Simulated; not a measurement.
Reactions of `BCB(C)Cl`.

Gas-phase electronic energies from the program, PBE0-D4/def2-TZVP geometries. CCSD(T)/CBS is the MP2 limit (def2-TZVPP, def2-QZVPP) plus CCSD(T) − MP2 in def2-TZVPP, frozen cores. This one scheme is used for every species. DFT in def2-TZVPP. For Ga outer-core shells are correlated without core-valence functions, which leaves a few kJ/mol of doubt a bond. Scalar relativity is left out up to krypton. One conformer a species, not always the lowest. Close contacts that the SMILES don't draw, and that count in the energies: Ga···O 2.21 Å in `OC[CH2][GaH2]`; O···Ga 2.13 Å in `B[CH]([GaH2])CO`; O···B 1.68 Å in `BCO`.

| reaction | HF/CBS(def2) (eV) | ωB97X-V (eV) | ωB97M-V (eV) | PBE-D4 (eV) |
| --- | --- | --- | --- | --- |
| `BCB(C)Cl` + `CC(=O)O` → `CB(Cl)OC(C)=O` + `BC` | -0.99 | -0.83 | -0.83 | -0.73 |
| `BCB(C)Cl` + `C=CN=C` → `C=CB(C)Cl` + `BCN=C` | 0.24 | 0.30 | 0.31 | 0.38 |
| `BCB(C)Cl` + `CCC(C)Cl` → `BCBCl` + `CC(C)C(C)Cl` | 0.58 | 0.54 | 0.56 | 0.59 |
| `BCB(C)Cl` + `C=C(O)S` → `BCB(C)O` + `C=C(S)Cl` | -0.32 | -0.32 | -0.35 | -0.33 |
| `BCB(C)Cl` + `CC(O)O[SiH3]` → `CB(Cl)O[SiH3]` + `BCC(C)O` | -1.45 | -1.32 | -1.34 | -1.24 |
| `BCB(C)Cl` + `O[SiH3]` → `CB(Cl)[SiH2]O` + `BC` | 0.50 | 0.45 | 0.50 | 0.38 |
| `BCB(C)Cl` + `B[SiH](N)F` → `B[SiH](B)F` + `CB(Cl)CN` | 2.02 | 1.93 | 2.02 | 1.81 |
| `BCB(C)Cl` + `N=C=O` → `BN=C=O` + `CB(C)Cl` | -1.17 | -0.99 | -0.99 | -0.99 |
| `BCB(C)Cl` + `OC[CH2][GaH2]` → `B[CH]([GaH2])CO` + `CB(C)Cl` | -0.34 | -0.44 | -0.48 | -0.52 |
| `BCB(C)Cl` + H₂O → `BCO` + `CBCl` | 1.35 | 1.20 | 1.22 | 1.17 |

Problem. Give the CCSD(T)/CBS values in the same order. (Best estimate.)

Solution. The program gave: -0.82, 0.32, 0.53, -0.39, -1.38, 0.47, 2.00, -0.98, -0.49, 1.32 eV.

Largest T1 diagnostic: 0.018, for `N=C=O`.

Wall-clock times of runs on species here (3 to 17 atoms): PBE-D4/def2-TZVPP single point (29 runs), 0.25 to 15 s each on 2 to 4 threads, plus one NVIDIA H100 GPU for 3 of the runs; PBE0-D4/def2-TZVP vibrational analysis (21 runs), 0.8 s to 7 min each on 2 to 4 threads. They ran on various AMD EPYC, Arm Neoverse and Intel Xeon processors (where recorded). Some hosts and some GPUs were shared, so the times are rough. The program was a development build.
